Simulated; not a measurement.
Consider the germylene loss: `C=C[S][GeH3]` → `C=CS` + `[GeH2]`.

Computed with an electronic-structure code on PBE0-D4/def2-TZVP structures; ΔE is electronic, products minus reactants. CBS: MP2 limit from def2 TZ/QZ plus the TZ coupled-cluster correction, frozen cores. This one scheme is used for every species. DFT in def2-TZVPP. For Ge outer-core shells are correlated without core-valence functions, which leaves a few kJ/mol of doubt a bond. Scalar relativity is left out up to krypton. Each species was taken in one conformer, which may not be the lowest.

```csv
level,ΔE (kJ/mol)
revPBE-D4,204.4
CAM-B3LYP-D4,205.9
ωB97X-V,217.5
CAM-B3LYP,197.9
LC-ωPBE,224.6
HF/def2-SVP,187.5
MP2/def2-SVP,225.5
CCSD(T)/def2-SVP,203.1
```

Question: What does CCSD(T)/CBS give? (Best estimate.)

Answer: The calculation gave: +214.1 kJ/mol. The listed levels differ from it by -9.7, -8.2, 3.4, -16.2, 10.5, -26.6, 11.4, -11.0 kJ/mol.

Largest T1 diagnostic among the species: 0.012.

Leaving LDA and LC-ωPBE aside and taking each functional with its dispersion term where it has one, the values, not all of them listed here, spread over 47.0 kJ/mol, from BLYP-D4 to PBE-QIDH. LDA lies +40.3 kJ/mol from PBE without D4. From BLYP to BHLYP (50 % exact exchange), in def2-TZVPP and without D4, ΔE moves by +28.2 kJ/mol.

CCSD(T)/CBS has its own doubt, a few kJ/mol and more with outer-core shells, so smaller differences from it don't rank the levels.

Wall-clock times of runs on species here (3 to 10 atoms): BLYP-D4/def2-TZVPP single point (3 runs), 0.45 to 1.1 s each; PBE0-D4/def2-TZVP vibrational analysis (3 runs), 3 to 88 s each. They ran on 2 to 4 threads of Intel Xeon 6975P-C or Intel Xeon Platinum 8488C (where recorded). Some hosts were shared with other jobs. The program was a development build.
